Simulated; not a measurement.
A set of 12 reactions (redistribution), with CCSD(T)/CBS values in kJ/mol:

```
                                                                                               reaction      ΔE
                                               `C=C[NH][InH2]` + `BB(C)Cl` → `C[B](Cl)[InH2]` + `BNC=C`  -119.7
                                  `[F][GaH][SH]` + `[CH3][GeH2][F]` → `[CH3][GaH][SH]` + `[F][GeH2][F]`    24.8
                                              `C/N=C(\C)[SiH3]` + `OBOCF` → `FCO[SiH3]` + `C/N=C(\C)BO`    25.9
                 `N=C(O)[SiH3]` + `[F][GeH]([F])[O][SiH3]` → `N=C(O)[SiH2][SiH3]` + `[OH][GeH]([F])[F]`    93.6
`C[S][Al]([F])[SiH3]` + `C[S][Hf]([Cl])([S]C)[S]C` → `[F][Al]([SiH3])[Cl]` + `C[S][Hf]([S]C)([S]C)[S]C`    24.5
                        `[NH2][In]([OH])[Br]` + `[NH2][Mg][F]` → `[NH2][In]([F])[Br]` + `[NH2][Mg][OH]`    34.7
                                `[NH2][Y]([NH2])[F]` + `CN(C)[SiH]` → `C[N](C)[Y]([NH2])[F]` + `N[SiH]`    15.7
                             `[NH2][Ga]([OH])[OH]` + `O[SiH]1CN1` → `[OH][Ga]([OH])[OH]` + `N[SiH]1CN1`    23.7
   `N[SiH](O)[Si](N)(Cl)Cl` + `N[SiH2]O[SiH](N)Cl` → `N[Si@H](Cl)O[Si@@H](N)O` + `N[SiH2][Si](N)(Cl)Cl`   -10.6
                            `C[SiH](O)[SiH](O)O` + `CO[SiH](O)O` → `CO[SiH](O)[SiH](O)O` + `C[SiH](O)O`    14.4
                      `[F][InH][SH]` + `[CH3][Al]1[CH]=[CH]1` → `[CH3][InH][SH]` + `[F][Al]1[CH]=[CH]1`   -79.3
                                                        `CB[S][GeH3]` + `NBS` → `B[S][GeH3]` + `CB(N)S`     7.2
```

Computed with an electronic-structure code on PBE0-D4/def2-TZVP structures; ΔE is electronic, products minus reactants. CCSD(T)/CBS adds triple-zeta CCSD(T) − MP2 to the extrapolated MP2 energy (def2 sets, frozen cores). This one scheme is used for every species. Double bonds are as drawn, so ΔE can hold a change between cis and trans. Functionals use def2-TZVPP. B3LYP here is the variant with VWN-RPA as its local correlation; programs differ in this. Elements past krypton have def2 core potentials. For Br, Ga, Ge, Hf, In, Mg, Y outer-core shells are correlated without core-valence functions, which leaves a few kJ/mol of doubt a bond. Scalar relativity is left out up to krypton. One conformer a species, not always the lowest. Close contacts that the SMILES don't draw, and that count in the energies: H···Hf 2.72 Å in `C[S][Hf]([Cl])([S]C)[S]C`; H···Hf 2.72 Å in `C[S][Hf]([S]C)([S]C)[S]C`.

Q: Give the mean, mean absolute and largest difference (level minus CCSD(T)/CBS, kJ/mol) for: PBE-D4, r2SCAN-D4, PBE0-D4, B3LYP-D4, ωB97M-V, B2PLYP, PBE, PBE0, HF/def2-TZVPP, MP2/def2-TZVPP, SCS-MP2/def2-TZVPP, CCSD/def2-TZVPP, MP2/def2-QZVPP, SCS-MP2/def2-QZVPP. (Best estimate.)

A: Computed: 
```
             level  mean  mean absolute  largest
            PBE-D4  -0.3            6.6    -29.4
         r2SCAN-D4   0.5            3.7     11.3
           PBE0-D4  -0.5            4.9    -20.3
          B3LYP-D4   0.5            2.4      8.9
           ωB97M-V   0.7            2.8      8.1
            B2PLYP   0.3            2.0      3.9
               PBE  -0.3            6.9    -28.4
              PBE0  -0.4            5.3    -19.3
     HF/def2-TZVPP   1.5            5.6     28.6
    MP2/def2-TZVPP  -0.8            2.9    -10.3
SCS-MP2/def2-TZVPP  -0.2            2.8     12.1
   CCSD/def2-TZVPP  -0.8            2.1     -6.4
    MP2/def2-QZVPP  -0.2            2.3      7.2
SCS-MP2/def2-QZVPP   0.3            2.2     12.9
```

The largest T1 diagnostic in the set is 0.016, for `C=C[NH][InH2]` (customary mark 0.02).

CCSD(T)/CBS is a level of theory with its own doubt, and the functionals carry their triple-zeta basis error, so these figures describe this set and don't rank the functionals.

Wall-clock times of runs on species here (5 to 21 atoms): PBE-D4/def2-TZVPP single point (48 runs), 0.6 to 10 s each on 2 to 4 threads, plus one NVIDIA H100 GPU for 9 of the runs; B3LYP-D4/def2-TZVPP single point (48 runs), 0.75 to 12 s each on 2 to 4 threads, plus one NVIDIA H100 GPU for 9 of the runs; B97M-V/def2-TZVPP single point (37 runs), 1.8 to 12 s each on 2 to 4 threads, plus one NVIDIA H100 GPU for 2 of the runs; MP2/def2-QZVPP single point (43 runs), 2.5 to 86 s each on 2 to 4 threads, plus one NVIDIA H100 GPU for 10 of the runs; PBE0-D4/def2-TZVP relaxation (48 runs), 4.9 s to 3.5 min each on 2 to 4 threads, plus one NVIDIA H100 GPU for 11 of the runs; PBE0-D4/def2-TZVP vibrational analysis (34 runs), 15 s to 4 min each on 2 to 4 threads, plus one NVIDIA H100 GPU for 2 of the runs. They ran on various AMD EPYC, Arm Neoverse and Intel Xeon processors (where recorded). Some hosts and some GPUs were shared, and the program was a development build.
